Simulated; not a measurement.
The numbers below are computed, except where a source is named.
The fermium ion Fm+ inside a hard spherical wall (all orbitals vanish at R), configuration held at [Rn] 5f12 7s1 and not refilled when levels cross. Code: a radial shooting solver on a logarithmic mesh with Libxc functionals. Model: scalar-relativistic Kohn-Sham, r2SCAN, spin-unpolarised, spherical densities, finite nucleus; meta-GGA in the generalised Kohn-Sham scheme; Fermi nuclear charge, rms radius 5.89 fm (estimated from 0.836 A^(1/3) + 0.57 fm). Eigenvalues in eV, with the zero of energy where the potential of the charges vanishes at infinity; a dash marks a level that is unbound or too diffuse for the functional's potential to be trusted. A positive occupied level is held by the wall or, in an anion where self-interaction has pushed it up, behind a barrier. The pressure on the wall is -dE/dV.

| R (bohr) | E (hartree) | kinetic (hartree) | e(6s) | e(6p) | e(5f) | e(7s) | e(6d, empty) | e(7p, empty) | pressure (GPa) |
|---|---|---|---|---|---|---|---|---|---|
| free | -34696.6376 | 42396.061 | -68.061 | -32.649 | -11.900 | -9.352 | -5.950 | -4.757 | 0 |
| 20 | -34696.6376 | 42396.061 | -68.061 | -32.649 | -11.900 | -9.352 | -5.950 | -4.757 | < 0.0001 |
| 15 | -34696.6376 | 42396.061 | -68.061 | -32.649 | -11.900 | -9.352 | -5.950 | -4.757 | < 0.0001 |
| 8 | -34696.6350 | 42396.089 | -67.946 | -32.537 | -11.788 | -9.220 | -5.817 | -4.251 | 0.118 |
| 6 | -34696.6084 | 42396.272 | -67.398 | -32.014 | -11.249 | -8.230 | -5.069 | -1.717 | 2.23 |
| 3 | -34694.7283 | 42405.704 | -56.957 | -21.502 | 0.416 | 26.736 | 13.388 | 53.550 | 941 |
| 2.5 | -34691.3410 | 42421.149 | -45.840 | -8.090 | 13.227 | 68.253 | 34.345 | 107.94 | 4310 |
| 1.5 | -34626.5913 | 42666.386 | 90.643 | 170.63 | 128.39 | 499.22 | 271.00 | 607.90 | 226000 |

Run times: 8 timed runs behind this took 0.15 to 0.33 s of wall time each (median 0.18 s), on one thread (processor not recorded).
